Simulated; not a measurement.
The same path of C$_{2}$H$_{4}$AlN (8 atoms, charge 0, multiplicity 1) was run twice with different band settings. Lost on the way: Al4–H7. Made: N3–H7.

Theory: RKS PBE-D4/def2-SVP.

Relaxed end points:

```xyz
8
Properties=species:S:1:pos:R:3
C -0.217 2.096 0.371
C -0.075 0.794 0.137
N 0.055 -0.395 -0.077
Al 0.245 -2.149 -0.392
H -0.551 2.770 -0.430
H -0.003 2.507 1.369
H -0.093 -2.642 -1.865
H 0.732 -3.038 0.832
```

```xyz
8
Properties=species:S:1:pos:R:3
C -0.242 1.777 0.227
C -0.257 0.495 -0.064
N -0.103 -0.715 -0.359
Al 1.566 -2.083 -0.384
H 0.095 2.515 -0.521
H -0.586 2.144 1.207
H -0.936 -1.186 -0.756
H 0.555 -3.006 0.595
```

Common settings: movable images 9; climbing image yes; optimiser quadratic models (default); start path through a guess of the saddle point; force threshold 0.05 eV/Å; iteration limit 60; end points relaxed.

| run | spring |
| --- | --- |
| 1 | 5.0 eV/Å² |
| 2 | 0.1 eV/Å² |

(1) What does each run give, and how far can it be trusted?

## Answers

(1) Run 1: converged after 21 iterations, highest image 2.618 eV above the first end. A vibrational analysis at the climbing image gives one clearly imaginary mode, 1218i cm⁻¹: a first-order saddle point.
Run 2: converged after 19 iterations, highest image 2.618 eV above the first end. Another band between the same ends (9 images) ends at a top of the same energy, where a vibrational analysis finds 1 clearly imaginary mode.
The orbitals stay closed-shell, which can raise the energy where a bond breaks towards radicals; this wasn't checked here.

Wall times: PBE-D4/def2-SVP relaxation (2 runs, 8 atoms), 49 to 76 s each; PBE-D4/def2-SVP vibrational analysis, 98 s; PBE-D4/def2-SVP path search (2 runs, 8 atoms), 9.3 to 10 min each. They ran on one thread of Arm Neoverse N1. Launch command: `dft run input.yaml --threads 1 --pin off --max-ram 2048MiB --backend cpu --events-out ev --progress --plain --runs-dir out`. This isn't a like-for-like benchmark. The hosts were shared with other jobs. The program was a development build.
